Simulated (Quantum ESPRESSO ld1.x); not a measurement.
Results of a calculation; reference values are marked as such.
Species: Fr IV. Configuration: [Hg] 6p4. Code: ld1.x of Quantum ESPRESSO 7.5. Model: Dirac Kohn-Sham, PBE, spin-unpolarised, spherical densities, point nucleus; open shells fill j = l - 1/2 first.

Unscreened Slater integrals over Kohn-Sham orbitals (cm^-1). Large and small components are both included.

integral          value
F0(6p3/2,6p3/2)   92168
F2(6p3/2,6p3/2)   50756
F0(6p3/2,6p1/2)   96664
G2(6p3/2,6p1/2)   51098
F0(6p3/2,6s1/2)  101160
G1(6p3/2,6s1/2)   61114
F0(6p3/2,5d5/2)  112290
F2(6p3/2,5d5/2)   37021
G1(6p3/2,5d5/2)   11770
G3(6p3/2,5d5/2)   10981
F0(6p3/2,5d3/2)  112770
F2(6p3/2,5d3/2)   35962
G1(6p3/2,5d3/2)   10593
G3(6p3/2,5d3/2)   10144
F0(6p1/2,6p1/2)  102250
F0(6p1/2,6s1/2)  107990
G1(6p1/2,6s1/2)   73783
F0(6p1/2,5d5/2)  122740
G3(6p1/2,5d5/2)   16224
F0(6p1/2,5d3/2)  123350
G1(6p1/2,5d3/2)   17018
F0(6s1/2,6s1/2)  115180
F0(6s1/2,5d5/2)  135100
G2(6s1/2,5d5/2)   26433
F0(6s1/2,5d3/2)  135920
G2(6s1/2,5d3/2)   24032
F0(5d5/2,5d5/2)  189050
F2(5d5/2,5d5/2)  100030
F4(5d5/2,5d5/2)   67667
F0(5d5/2,5d3/2)  191930
F2(5d5/2,5d3/2)  101440
G2(5d5/2,5d3/2)  101210
G4(5d5/2,5d3/2)   68502
F0(5d3/2,5d3/2)  194980
F2(5d3/2,5d3/2)  103140

The calculation behind this took 1.4 s (wall time) on one thread (processor not recorded).
